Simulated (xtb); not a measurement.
C₅H₅N, charge -1, doublet, at a GFN2-xTB geometry (a state made from the parent by changing its charge; the spin is typed, not shown lowest). Base run: GFN2-xTB (xtb).

The xtb input:
```
$ xtb mol.xyz --gfn 2 --chrg -1 --uhf 1 --json

# file mol.xyz
11

C     -0.46926224     1.33866977     0.04416804
C     -1.34063257     0.23148516    -0.15690653
C     -0.83980818    -1.03142517    -0.19098206
N      0.48338475    -1.37895722    -0.04549729
C      1.30347217    -0.29127439     0.14734094
C      0.90633428     1.00744257     0.19778368
H     -0.82752945     2.36070275     0.07788898
H     -2.41048909     0.40080075    -0.28333621
H     -1.50399295    -1.88567391    -0.34506022
H      2.35844679    -0.55183637     0.26463705
H      1.63925076     1.79931966     0.35592693
```

The base run was repeated with changes; each row names its change, and settings that it needs were set with it.

```
change         ΔE vs base (mEh)  SCF cycles
-------------  ----------------  ----------
base                      0.000          10
gbsa = water            -88.037          11
acc = 0.1                 0.000          11
acc = 0.0001              0.000          16
etemp = 10000           -47.017          10
```

ALPB and GBSA are two models with their own fitted parameters for each solvent, which aren't always the measured dielectric constant.
